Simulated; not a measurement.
Q: Rf II, configuration [Rn] 5f14 6d1 7s2. Method: Dirac Kohn-Sham, PBE, spin-unpolarised, spherical densities, finite nucleus; open shells fill j = l - 1/2 first; Fermi nuclear charge, rms radius 5.95 fm (estimated from 0.836 A^(1/3) + 0.57 fm); computed with a radial shooting solver on a logarithmic mesh with Libxc functionals.

Spin-orbit splittings of the eigenvalues, e(l+1/2) - e(l-1/2), with zeta = 2 splitting/(2l+1) and mean radii in bohr:

| shell | occ. | splitting (eV) | zeta (eV) | <r> j=l-1/2 | <r> j=l+1/2 |
|---|---|---|---|---|---|
| 2p | 6 | 7192 | 4794 | 0.03662 | 0.04863 |
| 3p | 6 | 1709 | 1139 | 0.1130 | 0.1344 |
| 3d | 10 | 317.5 | 127.0 | 0.1151 | 0.1211 |
| 4p | 6 | ? | ? | 0.2575 | 0.2977 |
| 4d | 10 | 81.68 | 32.67 | 0.2903 | 0.3016 |
| 4f | 14 | 23.21 | 6.631 | 0.2826 | 0.2879 |
| 5p | 6 | 126.4 | 84.29 | 0.5391 | 0.6223 |
| 5d | 10 | 18.46 | 7.385 | 0.6732 | 0.7008 |
| 5f | 14 | 2.985 | 0.8529 | 0.9281 | 0.9579 |
| 6p | 6 | 20.50 | 13.67 | 1.259 | 1.532 |
| 6d | 1 | 1.097 | 0.4386 | 2.364 | 2.543 |
| 7p | 0 | 1.780 | 1.187 | 3.746 | 4.492 |

Estimate the 4p splitting.

A: 472.0 eV (zeta = 314.7 eV).

The run behind this took 0.22 s of wall time on one thread (processor not recorded).
